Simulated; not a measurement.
A nudged elastic band was laid between two geometries of F2GeH2 + H4OSi (11 atoms, charge 0, multiplicity 1).

Computed with an electronic-structure code, RKS PBE-D4/def2-SVP.

| Item | Value |
| --- | --- |
| movable images | 7 |
| climbing image | yes |
| spring | 5.0 eV/Å² |
| optimiser | quadratic models (default) |
| start path | through a guess of the saddle point |
| force threshold | 0.05 eV/Å |
| iteration limit | 60 |
| end points | relaxed |

Image 0:

```xyz
11
Properties=species:S:1:pos:R:3
Ge 0.419 0.040 -0.010
H 0.602 -0.647 1.353
H 1.683 0.462 -0.792
F -0.506 1.540 0.166
F -0.488 -0.973 -1.119
O -2.180 -0.281 1.175
Si -3.342 -1.110 0.264
H -2.939 -2.553 0.279
H -4.702 -0.984 0.902
H -3.436 -0.598 -1.147
H -2.088 0.671 0.967
```

Image 8:

```xyz
11
Properties=species:S:1:pos:R:3
Ge -0.293 0.012 -0.719
H -0.420 0.306 3.273
H 1.072 0.009 -0.023
F -0.700 1.601 -1.305
F -0.311 -1.003 -2.137
O -1.579 -0.541 0.348
Si -3.153 -1.100 0.045
H -3.120 -2.551 -0.340
H -3.915 -0.926 1.324
H -3.793 -0.301 -1.056
H -0.764 0.061 2.629
```

(1) What changes between the two ends?

(2) What energy profile does the band end with?

(3) What is the geometry of the highest image?

## Answers

(1) Bonds broken: Ge1–H2, O6–H11. Bonds formed: Ge1–O6, H2–H11. F2GeH2 + H4OSi becomes F2GeH4OSi + H2.

(2) It converged. The highest image is number 4 of 0 to 8, 1.43 eV above the first end and 1.51 eV above the last; the last end lies 0.08 eV below the first. The profile has 2 maxima (images 2, 4) with wells between them (image 3): this band takes more than one step, which may be the mechanism or a detour left from its start path. Neighbouring images differ by up to 1.3 eV, so the band resolves the path poorly. A vibrational analysis at the climbing image gives one clearly imaginary mode, 1217i cm⁻¹: a first-order saddle point. The orbitals stay closed-shell, which can raise the energy where a bond breaks towards radicals; this wasn't checked here.

```tsv
image	path coordinate (Å)	energy (eV)	Ge1–H2 (Å)	O6–H11 (Å)	Ge1–O6 (Å)
0	0.00	0.00	1.54	0.98	2.87
1	1.75	0.14	1.54	0.97	3.04
2	3.49	0.20	1.54	0.97	3.32
3	5.24	0.15	1.54	0.97	2.55
4	6.98	1.43	1.83	1.19	1.96
5	7.88	0.21	2.48	1.90	1.78
6	8.78	-0.07	3.23	2.53	1.76
7	9.68	-0.08	3.70	2.55	1.76
8	10.58	-0.08	4.01	2.50	1.76
```

(3) 
```xyz
11
Properties=species:S:1:pos:R:3:forces:R:3
Ge -0.139 0.116 -0.071 0.00 0.00 0.00
H -0.357 0.835 1.603 0.00 0.00 0.00
H 1.235 -0.538 0.182 0.00 0.00 0.00
F -0.150 1.742 -0.719 0.00 0.00 0.00
F -0.709 -0.696 -1.546 0.00 0.00 0.00
O -1.717 -0.601 0.835 0.00 0.00 0.00
Si -3.174 -1.244 0.162 0.00 0.00 0.00
H -2.865 -2.574 -0.447 0.00 0.00 0.00
H -4.111 -1.392 1.323 0.00 0.00 0.00
H -3.738 -0.292 -0.847 0.00 0.00 0.00
H -1.250 0.212 1.564 0.00 0.00 0.00
```

The run took 6.5 min on 4 threads of Arm Neoverse V2 (shared host), peak memory 0.19 GiB.
